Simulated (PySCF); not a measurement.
## Ions at one geometry of AcOF

PySCF 2.14.0, RKS PBE0, Ac Stuttgart RSC 1997 with ECP60, O def2-SVP, F def2-SVP; non-relativistic Hamiltonian with scalar-relativistic core potentials where named; density fitting; no spin-orbit coupling; singlets restricted, open shells unrestricted. The geometry is relaxed for charge 0, singlet, vacuum:

```xyz
3

Ac    0.0230    0.0000   -0.3103
O     1.6537    0.0000    0.7873
F    -1.8276    0.0000    0.8794
```

Energies count from the relaxed state; an electron taken off or put on is at rest in vacuum. Charges and spins are Mulliken's.

```tsv
state	energy (eV)	spin squared	charge on Ac1 (e)	spin on Ac1 (e)	dipole about the centre of mass (D)
charge 0, singlet, vacuum	0.00	0.00	0.90	0.00	7.70
charge +1, doublet, vacuum	8.25	0.75	1.58	0.12	5.85
```

Problem. What does the state charge -1, doublet, vacuum give?

Solution. energy (eV) -0.93, spin squared 0.75, charge on Ac1 (e) -0.03, spin on Ac1 (e) 1.03, dipole about the centre of mass (D) 1.60.

With an electron taken off (doublet) the charges change, summed by element, by Ac +0.67 e, O +0.26 e, F +0.07 e. The vertical ionisation energy is 8.25 eV, against −ε(HOMO) = 6.15 eV of the relaxed state. The level lies 2.1 eV too high, as is usual for semilocal functionals and global hybrids, which keep a self-interaction error.

With an electron put on (doublet) the charges change, summed by element, by Ac -0.93 e, O -0.04 e, F -0.02 e. The vertical electron affinity is 0.93 eV, against −ε(LUMO) = 2.10 eV of the relaxed state. The basis has no diffuse functions, which an added electron needs. The added electron's level lies above zero.

Open shells may have lower solutions than those found.

Time and hardware: 4 timed runs behind this (inputs of 3 atoms) needed 3.7 to 36 s of wall time each, on 2 threads of Arm Neoverse V1. The hosts were shared with other jobs, which can slow a run.
